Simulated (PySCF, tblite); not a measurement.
Isomers of C5H9FS3Si. All values are computed: GFN2-xTB (tblite) harmonic vibrations without scaling, gas phase. Errors from tens to a few hundred cm⁻¹ against measured bands are possible. Modes of hydrogen on silicon can be 10 to 20 % off. One conformer each.

Electronic energies: PBE0/pcSseg-1 single points on the GFN2-xTB geometries (PySCF, gas phase).

| SMILES | electronic energy, lowest = 0 (kcal/mol) |
| --- | --- |
| CC(=S)[C@@H]1[SiH2]SCS[C@@H]1F | 35.0 |
| CS/C(=C\F)[SiH]1SCCS1 | 16.3 |
| C/C(=C/F)[SiH]1SCSCS1 | 17.9 |
| C/C(=C/F)S[SiH]1SCCS1 | 0.0 |

Task: How do GFN2-xTB zero-point energies change the relative energies?

Result: 
| SMILES | ZPE (kcal/mol) | of it from modes above 1550 cm⁻¹ | electronic (kcal/mol) | with ZPE, lowest = 0 (kcal/mol) | lowest mode (cm⁻¹) | rings |
| --- | --- | --- | --- | --- | --- | --- |
| C/C(=C/F)S[SiH]1SCCS1 | 81.9 | 40.3 | 0.0 | 0.0 | 27 | 1 |
| CS/C(=C\F)[SiH]1SCCS1 | 81.2 | 40.2 | 16.3 | 15.6 | 18 | 1 |
| C/C(=C/F)[SiH]1SCSCS1 | 81.0 | 40.2 | 17.9 | 16.9 | 9 | 1 |
| CC(=S)[C@@H]1[SiH2]SCS[C@@H]1F | 80.0 | 36.7 | 35.0 | 33.1 | 41 | 1 |

The zero-point energies span 1.9 kcal/mol, from `CC(=S)[C@@H]1[SiH2]SCS[C@@H]1F` to `C/C(=C/F)S[SiH]1SCCS1`. The order is unchanged.

Task: And how do the electronic energies of GFN2-xTB itself compare?

Result: `C/C(=C/F)S[SiH]1SCCS1` 0.0; `CS/C(=C\F)[SiH]1SCCS1` 23.2; `C/C(=C/F)[SiH]1SCSCS1` 24.5; `CC(=S)[C@@H]1[SiH2]SCS[C@@H]1F` 28.3 kcal/mol, lowest = 0. Against the energies above, taken from the same isomer `C/C(=C/F)S[SiH]1SCCS1`, the largest difference is 6.9 kcal/mol.

Wall times with 19 atoms in the input: PBE0/pcSseg-1 NMR shielding in PySCF (4 runs), 60 s to 2.4 min each. They ran on one thread of Arm Neoverse N1 or Arm Neoverse V2. The times give a sense of scale. The hosts were shared with other jobs, which can slow a run.
